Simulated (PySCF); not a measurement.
Lowest triplet excitation (TDA) (eV) of eight silicon and germanium compounds: TDDFT-PBE beside TDDFT-ωB97X, computed with PySCF for isolated molecules in the bases named; differences from unrounded values. The eight are the first of their class met in an unordered collection, after screening for sound electronic states; none was chosen by its value. Each molecule has one DFT geometry for both levels.

```
molecule                                                     basis  TDDFT-ωB97X   TDDFT-PBE  difference
-------------------------------------------------------  ---------  -----------  ----------  ----------
Si(H)(F)(Br)(vinyl) (C2H4BrFSi), SMILES C=C[SiH](Br)F    def2-SVPD         4.17        4.17        0.00
C3H9NSi, SMILES C=CN(C)[SiH3]                            def2-SVPD         4.02  (withheld)  (withheld)
Si(H)(Br)(NH2)2 (BrH₅N₂Si), SMILES [SiH](N)(Br)N         def2-SVPD         6.99        5.87       -1.12
CH₅ClFNOSi, SMILES Cl[Si](F)(N)OC                        def2-SVPD         7.29        6.00       -1.28
Ge(H)(F)2(vinyl) (C2H4F2Ge), SMILES [F][GeH]([F])[CH]=C  def2-SVPD         4.36  (withheld)  (withheld)
Si(H)(F)(OH)(OMe) (CH5FO2Si), SMILES CO[SiH](O)F         def2-SVPD         8.29        6.63       -1.66
Si(F)(H)2(nPr) (C3H9FSi), SMILES CCC[SiH2]F              def2-SVPD         7.45  (withheld)  (withheld)
Si(F)(OH)2(OMe) (CH5FO3Si), SMILES CO[Si](O)(O)F         def2-SVPD         8.14        6.13       -2.02
```

What belongs in the gaps? (An estimate is asked for; the answer gives what the named calculation found.)


- Ge(H)(F)2(vinyl) (C2H4F2Ge), SMILES [F][GeH]([F])[CH]=C, TDDFT-PBE: 4.37
- Ge(H)(F)2(vinyl) (C2H4F2Ge), SMILES [F][GeH]([F])[CH]=C, difference: 0.01
- C3H9NSi, SMILES C=CN(C)[SiH3], TDDFT-PBE: 3.86
- C3H9NSi, SMILES C=CN(C)[SiH3], difference: -0.15
- Si(F)(H)2(nPr) (C3H9FSi), SMILES CCC[SiH2]F, TDDFT-PBE: 6.31
- Si(F)(H)2(nPr) (C3H9FSi), SMILES CCC[SiH2]F, difference: -1.14

TDDFT-PBE lies below TDDFT-ωB97X in 6 and above it in 1 of the eight; the mean signed difference is -0.92 and the largest -2.02 eV.
